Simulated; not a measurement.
Kinetic energies: the exact non-interacting value of the Kohn-Sham orbitals and orbital-free approximations, as 100 (|E| - |E exact|)/|E exact|, negative where the magnitude is too small. Species: Mc [Rn] 5f14 6d10 7s2 7p3; Tl+ [Hg]; Rn [Rn]. Calculated with a radial shooting solver on a logarithmic mesh with Libxc functionals: non-relativistic Kohn-Sham, LDA (Slater exchange, Perdew-Wang correlation), spin-polarised, spherical densities, point nucleus. Every spin shell is full or empty, so the densities are truly spherical. Functionals are evaluated on that one density, not self-consistently.

functional            Mc      Tl+       Rn
exact (hartree)  43567.1  18950.5  21854.7
Thomas-Fermi       -4.10    -4.60    -4.50
von Weizsacker    -68.70   -64.77   -65.48
TF + vW           +27.20   +30.63   +30.03
TF + vW/5          +2.16    +2.45    +2.41
LC94               +0.03    +0.02    +0.03
revAPBEK           +0.16    +0.18    +0.19
Perdew 92          -0.62    -0.68    -0.65
Pearson            -0.74    -0.84    -0.80
LKT               +13.88   +15.82   +15.48
DePristo-Kress     -0.21    -0.20    -0.19
Ernzerhof          -0.45    -0.48    -0.46

Time and hardware: 3 timed runs behind this took 0.42 to 0.53 s of wall time each, on one thread (processor not recorded).
